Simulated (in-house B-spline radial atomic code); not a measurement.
## The bohrium ion Bh⁴⁺: [Rn] 5f14 6d2 7g1 (an excited or competing configuration)

Method: Dirac-Hartree-Fock, average of configuration, Fermi nucleus of rms radius 5.97332 fm. Calculated with an all-electron radial atomic-structure program (B-spline basis).

Screening seen three ways: the hydrogenic charge with the same mean radius, Z_r = [3n² - l(l+1)]/(2<r>), the one with the same energy, Z_e = n√(-2ε), and Slater's rules. Values are occupation-weighted means over j. An effective charge above Z reflects the relativistic contraction of the inner shells.

```
shell  electrons   ε (eV)  <r> (bohr)     Z_r     Z_e  Slater
   1s          2  -170290      0.0107  140.23  111.88  106.70
   2s          2   -34108     0.04393  136.58  100.14  102.85
   2p          6   -27479     0.04292  116.50   89.88  102.85
   3s          2  -9155.5      0.1157  116.73   77.82   95.75
   3p          6    -7325      0.1223  102.21   69.61   95.75
   3d         10  -5696.5      0.1147   91.55   61.39   85.85
   4s          2  -2632.4      0.2486   96.52   55.64   79.25
   4p          6  -2021.6      0.2716   84.68   48.76   79.25
   4d         10  -1415.9      0.2841   73.92   40.80   67.85
   4f         14  -892.19      0.2719   66.20   32.39   56.45
   5s          2  -705.97      0.5007   74.89   36.02   49.35
   5p          6   -501.4      0.5661   64.48   30.35   49.35
   5d         10  -286.84      0.6531   52.83   22.96   35.85
   6s          2  -165.58        1.06   50.94   20.93   17.35
   6p          6  -108.26       1.282   41.35   16.92   17.35
   5f         14  -101.07      0.8217   38.34   13.63   24.45
   6d          2  -56.914       1.758   29.01   12.27    6.65
   7g          1  -7.0181       12.47    5.09    5.03       -
```

The least bound orbital is 7g7/2 at -7.016 eV, and it is also the most diffuse (<r> = 12.48 bohr).

Spin-orbit splittings of the orbital energies (j = l + 1/2 above j = l - 1/2 when positive): 2p 8397 eV, 3p 2024 eV, 3d 363.2 eV, 4p 571.5 eV, 4d 97.14 eV, 4f 27.67 eV, 5p 155.4 eV, 5d 23.13 eV, 6p 31.42 eV, 5f 4.301 eV, 6d 2.138 eV, 7g -0.004217 eV.

For the 1s electron the small component carries 18.3 % of the norm, the zero-frequency Breit interaction raises the level by 883.1 eV, self-energy by 672.7 eV, and vacuum polarisation lowers it by 215.9 eV.

Run time: the calculation behind this took 2 s (wall time) on one thread (processor not recorded).
